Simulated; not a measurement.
The gradient vanishes at this geometry of WH6.

```xyz
7

W      0.0000     0.0000     0.0000
H      0.0000     0.0000     1.8208
H      0.0000     0.0000    -1.8208
H      1.8208     0.0000     0.0000
H      0.0000     1.8208     0.0000
H     -1.8208     0.0000     0.0000
H      0.0000    -1.8208     0.0000
```
Charge 0, spin multiplicity 1.

### Question
Is this stationary point a minimum or a saddle point for PBE/def2-TZVP with def2 ECPs, restricted? Give the evidence from the Hessian.

### Answer
Saddle of order 6, 5426i, 5426i, 5426i, 2670i cm⁻¹. Modes (cm⁻¹): 5426i, 5426i, 5426i, 2670i, 2670i, 2670i (the lowest ones). The lowest imaginary mode moves mainly H4, H6, H3, H2, H7. Stepping along it and relaxing lowers the energy by 636.5 kJ/mol: the bonds are kept, in a shape that is six-coordinate with largest angles of 118° and 118° (that point against this one: H–W 1.67/1.71 against 1.82 Å; sorted bond angles differing by up to 62°), and the point group is then C3v (minimum). Spin–orbit coupling is left out, which matters for heavy atoms. At the first point: An imaginary wavenumber of thousands of cm⁻¹ is too large for a motion of nuclei on one smooth surface; it usually comes from a determinant near an instability or a crossing of states.
